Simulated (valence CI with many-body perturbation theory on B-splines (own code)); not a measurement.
## Level structure of Sg+

Computed by configuration interaction combined with many-body perturbation theory (CI+MBPT): five valence electrons over a frozen Dirac-Fock core [Rn] 5f14, a basis of 7 s, 7 p, 8 d, 6 f, 4 g, 1 h functions for each j, with the one-electron correlation potential Σ1, the two-electron term Σ2, the three-electron term Σ3, Breit, model QED; selected CI, second order for the rest, scaled by the run's own slope (own B-spline code, finite nucleus).

With an open or low-lying d shell, typical errors are a few hundred cm⁻¹, and configurations can be misplaced against each other by 1,000 to 3,000. Among the levels kept, up to 1300 cm⁻¹ of a level comes from second order outside the variational space, and about a tenth of that is noise between levels of different J, which matters for small intervals.

Levels 46 to 50 of 50, with energies above the lowest level, 6d3 7s2 4F_3/2. "Leading %" is the weight of the configuration and term that name the level; weights of strongly mixed levels are sums over their largest components and can fall short. Lifetimes count E1, E2, E3, M1 and M2 decay at the calculated energies, and are blank where another channel may lead or the interval is too uncertain; long ones can be off by a factor of two.

```
No.  Configuration  Term    J  E (cm⁻¹)  Leading %      g  Lifetime
 46      6d3 7s 7p   6G°  7/2     36912         31  1.078    873 ns
 47         6d4 7s    4F  7/2     37186         32  1.174   18.8 ms
 48            6d5    6S  5/2     37358         33  1.513          
 49         6d4 7s    4D  1/2     37584         59  0.428    168 μs
 50        6d3 7s2    2D  3/2     37919         33  1.060    163 μs
```

Names give the largest LS component (configuration and term), which can be under half, so a name can repeat, a term be missing and a line seem to break the LS rules; names also repeat where a configuration has a term twice.

Cost: the run behind this needed 15 min on one thread of Intel Xeon at 2.3 GHz. The host was shared, so the time is rough.
